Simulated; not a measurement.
Reaction (formal exchange of groups at the Se–C bond): dimethyl selenide + `CC=S` → `C[Se]CC=S` + CH₄

Calculated with an electronic-structure code (gas phase, PBE0-D4/def2-TZVP geometries, no zero-point term in ΔE). CCSD(T)/CBS is the MP2 limit (def2-TZVPP, def2-QZVPP) plus CCSD(T) − MP2 in def2-TZVPP, frozen cores. This one scheme is used for every species. DFT in def2-TZVPP. B3LYP here is the variant with VWN-RPA as its local correlation; programs differ in this. For Se outer-core shells are correlated without core-valence functions, which leaves a few kJ/mol of doubt a bond. Scalar relativity is left out up to krypton. Each species was taken in one conformer, which may not be the lowest.

```csv
level,ΔE (kJ/mol),difference from CCSD(T)/CBS
PBE-D4,-27.5,-5.8
r2SCAN-D4,-25.4,-3.7
PBE0-D4,-22.4,-0.7
B3LYP-D4,-24.2,-2.5
ωB97X-V,-15.1,6.6
ωB97M-V,-17.3,4.4
B2PLYP,-18.1,3.6
PBE,-21.0,0.7
r2SCAN,-23.5,-1.8
PBE0,-16.4,5.3
B3LYP,-13.6,8.1
HF/def2-TZVPP,-0.2,21.5
MP2/def2-TZVPP,-27.3,-5.6
SCS-MP2/def2-TZVPP,-20.6,1.1
CCSD/def2-TZVPP,-15.2,6.5
CCSD(T)/def2-TZVPP,-20.1,1.6
HF/def2-QZVPP,0.4,22.1
MP2/def2-QZVPP,-28.0,-6.3
SCS-MP2/def2-QZVPP,-21.0,0.7
HF/CBS(def2),0.5,22.2
MP2/CBS(def2),-28.8,-7.1
CCSD/CBS(def2),-16.7,5.0
CCSD(T)/CBS,-21.7,0
```

Largest T1 diagnostic among the species: 0.016.

From PBE to PBE0 (25 % exact exchange), in def2-TZVPP and without D4, ΔE moves by +4.5 kJ/mol. In def2-TZVPP, CCSD(T) changes the Hartree–Fock value by −19.9 kJ/mol (the triples alone add −4.9 kJ/mol) and MP2 changes it by −27.0 kJ/mol. The D4 term adds −10.6 kJ/mol with B3LYP and −6.0 kJ/mol with PBE0; it sums over pairs of atoms, weighted by their polarisabilities, and B3LYP, whose exchange is more repulsive, gets the larger term.

CCSD(T)/CBS has its own doubt, a few kJ/mol and more with outer-core shells, so smaller differences from it don't rank the levels.

Wall-clock times of runs on species here (5 to 11 atoms): PBE-D4/def2-TZVPP single point (4 runs), 0.3 to 3.5 s each; B3LYP-D4/def2-TZVPP single point (4 runs), 0.4 to 8 s each; B97M-V/def2-TZVPP single point (3 runs), 1 to 6 s each; wB97M-V/def2-TZVPP single point (4 runs), 0.9 to 18 s each; MP2/def2-QZVPP single point (3 runs), 7 to 45 s each; PBE0-D4/def2-TZVP vibrational analysis (3 runs), 1.7 to 72 s each. They ran on 2 to 4 threads of Arm Neoverse V1 (where recorded). Some hosts were shared, and the program was a development build.
